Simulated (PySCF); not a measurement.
## C2H11GeNSi

The system: C2H11GeNSi, a small molecule; neutral, singlet. The structure, one conformer, was relaxed in the gas phase by PBE0-D3(BJ)/def2-SVP. No frequency run checks that it is a minimum.

SMILES: [CH3][GeH]([CH3])[NH][SiH3]

```xyz
16

Ge   -0.586    0.090   -0.803
N     1.123   -0.607   -0.672
Si    2.061   -0.836    0.762
C    -1.766   -0.894    0.396
C    -0.567    1.984   -0.342
H    -0.993   -0.116   -2.280
H     1.545   -0.875   -1.555
H     1.307   -0.203    1.890
H     2.291   -2.276    1.117
H     3.414   -0.196    0.672
H    -1.805   -1.954    0.110
H    -2.786   -0.483    0.369
H    -1.394   -0.825    1.429
H    -0.221    2.110    0.696
H     0.113    2.537   -1.005
H    -1.575    2.417   -0.425
```
(Å; atoms numbered from 1)

Shieldings: GIAO PBE0/pcSseg-1. Shifts are against computed references at the same level: C TMS (σ 184.4 ppm), H TMS (σ 31.27 ppm), Si TMS (σ 352.0 ppm). Core levels by delta-SCF with SCAN, pcX-2 on the ionised atom and pcseg-1 elsewhere, spin-free X2C (2p3/2 is the spin-free 2p value less a third of a first-order spin-orbit splitting); from the vacuum level, for chosen atoms.

Give the NMR and core-level values of the distinct atoms.


| atoms | bonded to | σ (ppm) | δ (ppm) | core level (eV) |
| --- | --- | --- | --- | --- |
| Ge1 | 2 C + 1 N + 1 H | 1321.2 | - | - |
| N2 | 1 Ge + 1 Si + 1 H | 266.1 | - | 1s 403.63 |
| Si3 | 1 N + 3 H | 408.8 | -56.8 | 2p3/2 106.69 |
| C4 | 1 Ge + 3 H | 184.6 | -0.2 | 1s 290.05 |
| C5 | 1 Ge + 3 H | 183.6 | 0.8 | 1s 290.02 |
| H6 | 1 Ge | 26.50 | 4.77 | - |
| H7 | 1 N | 32.01 | -0.75 | - |
| H8 H9 H10 | 1 Si | 26.58 | 4.68 | - |
| H11 H12 H13 | 1 C | 30.92 | 0.35 | - |
| H14 H15 H16 | 1 C | 30.96 | 0.31 | - |

Values are those of this one static structure, with the three H of a rotating XH3 group averaged; atoms that internal rotation interchanges would show their mean in an NMR spectrum.

By CAM-B3LYP/def2-SVPD (TDDFT singlets, Tamm-Dancoff triplets, ionisation by delta-SCF), where does absorption start, and what does vertical ionisation take?

The lowest singlet lies at 6.04 eV (f 0.014), the strongest of the first 6 at 7.53 eV (f 0.061), the lowest triplet at 5.69 eV; vertical ionisation takes 8.94 eV.

Shieldings and excitations lack spin-orbit coupling, which matters at and next to atoms heavier than Zn.

Run times: 3 timed runs behind this (inputs of 16 atoms) needed 26 to 92 s of wall time each, on one thread of Arm Neoverse V1. Of these: PBE0/pcSseg-1 NMR shielding, 26 s; TDDFT CAM-B3LYP/def2-SVPD, 92 s. The times give a sense of scale, and aren't a controlled comparison. The hosts were shared with other jobs.
